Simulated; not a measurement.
Reactions of C2H8BNSi (`C=C([SiH3])BN`).

Calculated with an electronic-structure code (gas phase, PBE0-D4/def2-TZVP geometries, no zero-point term in ΔE). CCSD(T)/CBS is the MP2 limit (def2-TZVPP, def2-QZVPP) plus CCSD(T) − MP2 in def2-TZVPP, frozen cores. This one scheme is used for every species. Functionals use def2-TZVPP. B3LYP here is the variant with VWN-RPA as its local correlation; programs differ in this. One conformer a species, not always the lowest.

```csv
reaction,CCSD(T)/CBS(def2) (kcal/mol)
`C=C([SiH3])BN` + CH₃NH₂ → `CNBN` + `C=C[SiH3]`,?
`C=C([SiH3])BN` + `NC[SiH3]` → `NBC(N)[SiH3]` + `C=C[SiH3]`,3.0
`C=C([SiH3])BN` + `NCS` → `NBC(N)S` + `C=C[SiH3]`,?
`C=C([SiH3])BN` + `BO` → `BOC(=C)[SiH3]` + `BN`,21.6
`C=C([SiH3])BN` + dimethylamine → `CN(C)BN` + `C=C[SiH3]`,-19.1
`C=C([SiH3])BN` + CH₃NH₂ → `C=C([SiH3])NC` + `BN`,13.6
```

Fill in the missing values. (An estimate is asked.)

Computed: `C=C([SiH3])BN` + CH₃NH₂ → `CNBN` + `C=C[SiH3]`: -18.1 kcal/mol; `C=C([SiH3])BN` + `NCS` → `NBC(N)S` + `C=C[SiH3]`: +4.5 kcal/mol.

Largest T1 diagnostic: 0.014, for `BOC(=C)[SiH3]`.

Wall-clock times of runs on species here (5 to 14 atoms): PBE0-D4/def2-TZVPP single point (14 runs), 0.65 to 4 s each; CCSD(T)/def2-TZVPP single point (14 runs), 2.1 s to 5.3 min each. They ran on 2 to 4 threads of various AMD EPYC and Arm Neoverse processors (where recorded). Some hosts were shared, so the times are rough. The program was a development build.
